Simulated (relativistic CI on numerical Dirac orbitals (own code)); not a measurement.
**Calculated levels, Fm LXIX**

These numbers are calculated, not measured: Dirac-Coulomb-Breit CI, separate exchange-only KLI orbitals for each configuration, QED by a radiative potential, unscaled Slater integrals (own radial code, finite nucleus).

Configurations in the expansion (outside the closed core [Ar] 3d10): 4s²4p², 4s²4p4d, 4s4p³, 4s²4d², 4p⁴, 4s²4p4f, 4s4p²4d, 4s²4f², 4s4p²4f, 4p²4d², 4s²4d4f, 4s4p4d², 4p³4d, 4p²4f², 4s4p4d4f, 4p³4f, 4s4p4f², 4s²4d5s, 4p²4d4f, 4s²4p5s, 4s²4f5s, 4s²4p5p, 4s4p4d5s, 4p³5s, 4s²4p5d, 4s4p²5s, 4s4p4f5s, 4s²4p5f, 4p²4d5s, 4s²4p5g, 4s4p²5p, 4s²5s², 4p²4f5s, 4s4p²5d, 4s²4p6s, 4s4p²5f. Levels of other configurations are missing.

The lowest level is 4s²4p² ³P0, with 68 % of that term; Hund's rules for 4s²4p² give ³P with J = 0, in agreement.

```tsv
No.	Configuration	Term	J	E (eV)	%	Lifetime (s)	jj configuration (%)
1	4s²4p²	³P	0	0.00	68		4p1/2^2 (100)
2	4s²4p²	³P	1	487.91	100	1.49e-09	4p1/2 4p3/2 (100)
3	4s²4p²	¹D	2	494.30	66	1.03e-08	4p1/2 4p3/2 (100)
4	4s4p³(2P°)	³P°	2	660.43	48	1.40e-11	4s 4p3/2 (99)
5	4s4p³(2P°)	¹P°	1	682.84	29	1.88e-13	4s 4p3/2 (94)
6	4s²4p4d	³F°	2	736.03	75	1.87e-11	4p1/2 4d3/2 (99)
7	4s²4p4d	³D°	1	767.54	48	5.25e-14	4p1/2 4d3/2 (94)
8	4s²4p4d	³P°	2	849.01	47	7.03e-13	4p1/2 4d5/2 (99)
9	4s²4p4d	³F°	3	850.76	48	9.01e-13	4p1/2 4d5/2 (99)
10	4s4p²(1S)<2S>4d	³D	1	910.91	47	6.37e-12	4s 4p1/2^2 4d3/2 (100)
11	4s4p²(1S)<2S>4d	³D	2	917.39	30	6.34e-12	4s 4p1/2^2 4d3/2 (99)
12	4s²4p²	³P	2	987.33	65	3.12e-10	4p3/2^2 (99)
13	4s²4p²	¹S	0	1001.64	67	3.09e-10	4p3/2^2 (99)
14	4s4p²(1S)<2S>4d	³D	3	1019.73	37	8.76e-13	4s 4p1/2^2 4d5/2 (98)
15	4s4p²(3P)<4P>4d	³F	2	1032.57	26	8.07e-13	4s 4p1/2^2 4d5/2 (98)
16	4s²4p4f	³G	3	1113.57	73	1.11e-12	4p1/2 4f5/2 (99)
17	4s²4p4f	³F	2	1123.94	46	1.14e-12	4p1/2 4f5/2 (99)
18	4s4p³(2D°)	³D°	2	1140.20	49	4.46e-13	4s 4p1/2 4p3/2^2 (98)
19	4s²4p4f	³D	3	1150.11	53	1.62e-12	4p1/2 4f7/2 (98)
20	4s²4p4f	³G	4	1150.56	42	2.11e-12	4p1/2 4f7/2 (99)
21	4s4p³(2D°)	³D°	3	1154.89	97	5.45e-13	4s 4p1/2 4p3/2^2 (97)
22	4s4p³(2P°)	³P°	0	1163.28	95	2.51e-13	4s 4p1/2 4p3/2^2 (95)
23	4s4p³(2P°)	³P°	1	1176.57	42	1.50e-13	4s 4p1/2 4p3/2^2 (95)
24	4s4p³(2D°)	¹D°	2	1177.97	70	1.06e-13	4s 4p1/2 4p3/2^2 (91)
25	4s4p³(4S°)	³S°	1	1180.89	36	7.94e-14	4s 4p1/2 4p3/2^2 (99)
26	4s²4p4d	³D°	2	1250.52	48	5.87e-14	4p3/2 4d3/2 (90)
27	4s²4p4d	³F°	3	1252.24	49	9.01e-14	4p3/2 4d3/2 (97)
28	4s²4p4d	³P°	0	1253.29	94	7.40e-14	4p3/2 4d3/2 (94)
29	4s²4p4d	³P°	1	1253.46	53	6.96e-14	4p3/2 4d3/2 (95)
30	4s4p²(1S)<2S>4f	³F°	2	1289.95	45	7.99e-13	4s 4p1/2^2 4f5/2 (99)
31	4s4p²(1S)<2S>4f	³F°	3	1292.15	30	1.02e-12	4s 4p1/2^2 4f5/2 (98)
32	4s4p²(1S)<2S>4f	³F°	4	1322.70	39	1.86e-12	4s 4p1/2^2 4f7/2 (99)
33	4s4p²(1S)<2S>4f	³F°	3	1328.73	25	1.62e-12	4s 4p1/2^2 4f7/2 (98)
34	4s²4p4d	³F°	4	1330.08	99	3.31e-10	4p3/2 4d5/2 (99)
35	4s²4p4d	³P°	2	1339.32	43	1.14e-12	4p3/2 4d5/2 (98)
36	4p⁴	³P	2	1349.26	57	1.33e-13	4p3/2^2 (85)
37	4s²4p4d	³D°	3	1357.34	64	3.95e-13	4p3/2 4d5/2 (97)
38	4p⁴	¹S	0	1362.22	54	1.37e-13	4p3/2^2 (82)
39	4s²4p4d	¹P°	1	1362.67	62	6.00e-13	4p3/2 4d5/2 (98)
40	4s4p²(3P)<4P>4d	⁵D	1	1383.45	50	3.61e-12	4s 4p1/2 4p3/2 4d3/2 (100)
41	4s4p²(3P)<4P>4d	⁵D	0	1383.70	77	8.76e-13	4s 4p1/2 4p3/2 4d3/2 (91)
42	4s4p²(3P)<4P>4d	⁵F	2	1384.62	43	5.48e-13	4s 4p1/2 4p3/2 4d3/2 (93)
43	4s4p²(3P)<4P>4d	⁵F	3	1388.96	41	2.46e-12	4s 4p1/2 4p3/2 4d3/2 (98)
44	4s4p²(1D)<2D>4d	³G	4	1402.52	33	9.01e-12	4s 4p1/2 4p3/2 4d3/2 (97)
45	4s4p²(3P)<2P>4d	³F	2	1414.04	62	1.40e-13	4s 4p1/2 4p3/2 4d3/2 (94)
46	4s4p²(3P)<4P>4d	³D	3	1419.06	27	8.40e-14	4s 4p1/2 4p3/2 4d3/2 (98)
47	4s4p²(3P)<2P>4d	³D	1	1420.39	20	8.29e-14	4s 4p1/2 4p3/2 4d3/2 (99)
48	4s4p²(1D)<2D>4d	³D	2	1422.58	31	6.50e-14	4s 4p1/2 4p3/2 4d3/2 (95)
49	4s4p²(3P)<2P>4d	³D	1	1424.07	38	8.48e-14	4s 4p1/2 4p3/2 4d3/2 (99)
50	4s4p²(1D)<2D>4d	³G	3	1424.31	32	8.76e-14	4s 4p1/2 4p3/2 4d3/2 (98)
51	4s4p²(1D)<2D>4d	³D	1	1444.98	40	4.34e-14	4s 4p1/2 4p3/2 4d3/2 (97)
52	4s4p²(3P)<2P>4d	³F	2	1447.92	31	4.38e-14	4s 4p1/2 4p3/2 4d3/2 (90)
53	4s4p²(1D)<2D>4d	³P	0	1449.10	69	4.96e-14	4s 4p1/2 4p3/2 4d3/2 (83)
54	4s4p²(3P)<4P>4d	⁵D	4	1477.71	46	1.96e-11	4s 4p1/2 4p3/2 4d5/2 (99)
55	4s4p²(1D)<2D>4d	³G	5	1494.42	62	2.52e-11	4s 4p1/2 4p3/2 4d5/2 (99)
56	4s4p²(3P)<4P>4d	³P	2	1495.40	35	4.64e-13	4s 4p1/2 4p3/2 4d5/2 (98)
57	4s4p²(3P)<4P>4d	³F	3	1504.19	41	5.38e-13	4s 4p1/2 4p3/2 4d5/2 (97)
58	4s4p²(1D)<2D>4d	³D	3	1511.09	62	3.61e-13	4s 4p1/2 4p3/2 4d5/2 (98)
59	4s4p²(3P)<4P>4d	³P	1	1512.35	35	5.81e-13	4s 4p1/2 4p3/2 4d5/2 (96)
60	4s²4d²	³F	2	1512.41	42	5.21e-14	4d3/2^2 (65)
61	4s4p²(1D)<2D>4d	³F	4	1514.65	39	5.20e-13	4s 4p1/2 4p3/2 4d5/2 (95)
62	4s4p²(1D)<2D>4d	¹D	2	1517.86	30	8.30e-14	4s 4p1/2 4p3/2 4d5/2 (66)
63	4s4p²(3P)<2P>4d	³D	3	1522.01	42	1.10e-13	4s 4p1/2 4p3/2 4d5/2 (97)
64	4s4p²(3P)<2P>4d	³F	4	1524.81	58	1.70e-13	4s 4p1/2 4p3/2 4d5/2 (94)
65	4s4p²(3P)<4P>4d	³D	1	1526.30	38	2.32e-13	4s 4p1/2 4p3/2 4d5/2 (96)
66	4s²4d²	³P	0	1528.57	56	3.55e-14	4d3/2^2 (88)
67	4s4p²(1D)<2D>4d	³S	1	1536.03	29	2.20e-13	4s 4p1/2 4p3/2 4d5/2 (97)
68	4s4p²(3P)<4P>4d	³P	0	1536.79	49	2.63e-13	4s 4p1/2 4p3/2 4d5/2 (92)
69	4s4p²(1D)<2D>4d	³D	2	1538.14	41	1.32e-13	4s 4p1/2 4p3/2 4d5/2 (94)
70	4s4p²(1D)<2D>4d	¹F	3	1540.20	45	1.23e-13	4s 4p1/2 4p3/2 4d5/2 (94)
```

Energies count from the lowest computed level; ° marks odd parity; lifetimes are radiative, by E1, M1, E2, M2 decay to levels of this space only. Percentages are summed over parent terms; the parents shown are those of the largest component, closed shells are left out there, and <> holds an intermediate term. Filled j subshells are mostly left out of the jj labels.

The mean weight of the leading LS term, summed over parents, in these 70 levels is 50 %, and that of the leading jj configuration (from the same eigenvectors) 95 %, so jj coupling describes them better and the LS labels are nominal.

At this charge energies of transitions that change n are usually good to better than 1 %, and those within a shell (Δn = 0) to a few per cent.

LS names give the leading component of a level, which can be under half, so a name can repeat, a term be missing and a line seem to break the LS rules.

Cost: the calculation behind this needed 2.3 s of wall time on one thread (processor not recorded).
